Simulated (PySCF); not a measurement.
The vertical singlet excitations below were computed for one of the candidates. The calculation used TDDFT PBE0/def2-SVPD, vertical, gas phase, core orbitals frozen in the response in PySCF. Geometries: PBE0-D3(BJ)/def2-SVP, one conformer each.

| state | ν̃ (cm⁻¹) | f | main configurations (H = HOMO, L = LUMO) |
| --- | --- | --- | --- |
| S1 | 40960 | 0.0020 | H-1→L (55%), H→L (40%) |
| S2 | 45230 | 0.0016 | H→L (49%), H-1→L (32%), H→L+1 (18%) |
| S3 | 47530 | 0.011 | H→L+1 (76%), H→L (10%) |
| S4 | 49410 | 0.018 | H→L+2 (93%) |
| S5 | 55270 | 0.0055 | H→L+3 (60%), H-1→L+1 (12%), H→L+4 (10%) |
| S6 | 55540 | 0.0047 | H-1→L+1 (46%), H→L+4 (23%), H-1→L+2 (11%) |
| S7 | 55990 | 0.0059 | H-1→L+1 (27%), H→L+5 (23%), H-1→L+2 (22%) |
| S8 | 56260 | 0.0023 | H→L+5 (44%), H-1→L+2 (37%) |
| S9 | 57480 | 0.0055 | H→L+6 (42%), H→L+4 (38%), H→L+3 (8%) |
| S10 | 58530 | 0.015 | H→L+6 (33%), H→L+5 (19%), H-3→L (8%) |

**Question.** Which candidate is it?
A. `C1N[SiH2]C[C@@H]1/C=N/C`
B. `C=CC[C@H]1CN[SiH2]N1`
C. `CC(C)(C)[SiH2]O[SiH3]`

**Answer.** A. Its S1, at 5.08 eV, is the lowest among the candidates; the nearest of the others has S1 at 5.71 eV. S1 is HOMO-1→LUMO (55%), HOMO→LUMO (40%). Löwdin shares by element: HOMO nitrogen 56%, carbon 10% or more, silicon 8% (atoms not listed hold the other 26%); LUMO carbon 35% or more, nitrogen 31% or more, hydrogen 6% or more (atoms not listed hold the other 27%). At the same level the other candidates give, for their lowest levels:
- `C=CC[C@H]1CN[SiH2]N1`: 5.71 eV (f 0.010); 5.78 eV (f 0.002); 5.82 eV (f 0.025); 6.06 eV (f 0.003); 6.12 eV (f 0.002); HOMO -6.58, LUMO 0.16 eV
- `CC(C)(C)[SiH2]O[SiH3]`: 6.53 eV (f 0.001); 7.13 eV (f 0.038); 7.19 eV (f 0.000); 7.65 eV (f 0.007); 7.80 eV (f 0.006); T1 6.31 eV; HOMO -7.67, LUMO 0.00 eV
Triplets come from the Tamm–Dancoff approximation.

Cost: 3 timed runs behind this (TDDFT PBE0/def2-SVPD; inputs of 20 to 21 atoms) took 65 s to 7.6 min of wall time each, on one thread of AMD EPYC or Arm Neoverse V2 (where recorded). Some hosts were shared, so the times are rough.
